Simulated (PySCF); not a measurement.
Job file and geometry (Å, from GFN2-xTB) of an NMR shielding run on `C(Cl)(Cl)C[O][GeH3]`, C2H6Cl2GeO, GIAO PBE0/pcSseg-1 NMR shielding, non-relativistic, gas phase (PySCF 2.14.0, density-fitted response routines); density fitting, a coarse starting grid and PySCF grid level 2 are the driver's defaults:

```
$ OMP_NUM_THREADS=1 python probes_run.py task.json out

{"job": {"kind": "nmr", "xc": "PBE0", "basis": "pcSseg-1"}, "charge": 0, "multiplicity": 1}
Cl    -0.644733     0.935642    -1.608489
C     -1.346753     0.649596    -0.011430
Cl    -3.107994     0.562402    -0.134131
C     -0.786450    -0.651328     0.544695
O      0.568261    -0.559242     0.828630
Ge     1.900977    -0.094253    -0.244240
H     -1.085929     1.500187     0.621193
H     -0.995822    -1.458734    -0.168173
H     -1.301109    -0.875783     1.487455
H      1.819481    -0.814488    -1.556460
H      1.969459     1.396778    -0.403369
H      3.011809    -0.591463     0.618292
```

Question: What does the program print?

Answer: 
```
coarse grid: 50424 points
cycle   1  E = -3151.2822343921  dE =  7.176e-02  |g| = 1.114e+00  |ddm| = 3.247e+00
cycle   2  E = -3151.0248091654  dE =  2.574e-01  |g| = 1.583e+00  |ddm| = 1.845e+00
cycle   3  E = -3151.4103222094  dE = -3.855e-01  |g| = 2.685e-01  |ddm| = 1.432e+00
cycle   4  E = -3151.4222748590  dE = -1.195e-02  |g| = 7.159e-02  |ddm| = 2.323e-01
cycle   5  E = -3151.4228046406  dE = -5.298e-04  |g| = 1.391e-02  |ddm| = 5.613e-02
cycle   6  E = -3151.4228402408  dE = -3.560e-05  |g| = 6.328e-03  |ddm| = 1.612e-02
cycle   7  E = -3151.4228488987  dE = -8.658e-06  |g| = 1.016e-03  |ddm| = 5.975e-03
final grid: 102392 points
cycle   8  E = -3151.4229130490  dE =  3.465e-08  |g| = 1.183e-03  |ddm| = 2.546e-03
cycle   9  E = -3151.4229127578  dE =  2.913e-07  |g| = 1.633e-03  |ddm| = 2.606e-03
cycle  10  E = -3151.4229133390  dE = -5.813e-07  |g| = 1.632e-04  |ddm| = 1.515e-03
cycle  11  E = -3151.4229133451  dE = -6.030e-09  |g| = 2.537e-05  |ddm| = 1.534e-04
cycle  12  E = -3151.4229133452  dE = -9.641e-11  |g| = 2.753e-06  |ddm| = 1.878e-05
converged SCF energy = -3151.4229133452

GIAO shielding tensors (ppm)
atom      isotropic    diamagn.    paramagn.     s11        s22        s33       span
  0 Cl     696.568    1147.558    -450.991    520.991    624.076    944.636    423.645
  1 C      101.277     246.945    -145.667     62.456    119.726    121.649     59.194
  2 Cl     718.193    1144.813    -426.620    443.535    681.555   1029.490    585.955
  3 C      109.260     240.794    -131.534     86.522     99.243    142.015     55.493
  4 O      325.791     400.017     -74.226    264.480    336.137    376.756    112.276
  5 Ge    1402.672    2755.300   -1352.628   1290.448   1311.303   1606.265    315.817
  6 H       26.129      28.778      -2.649     21.000     27.192     30.194      9.193
  7 H       27.953      28.427      -0.474     23.202     28.186     32.471      9.269
  8 H       27.247      27.931      -0.685     21.291     28.941     31.508     10.217
  9 H       26.543      28.379      -1.837     19.761     23.489     36.377     16.616
 10 H       26.452      28.652      -2.200     18.955     24.156     36.244     17.288
 11 H       27.079      28.358      -1.280     19.558     22.406     39.272     19.714
```

Relativistic effects, spin–orbit coupling among them, are left out; they matter for Ge and for the light atoms bonded to it.

Size and cost of the density-fitted run: 170 basis functions, 31 s wall time on 1 thread of an Arm Neoverse V1, shared host; peak memory 0.84 GiB.
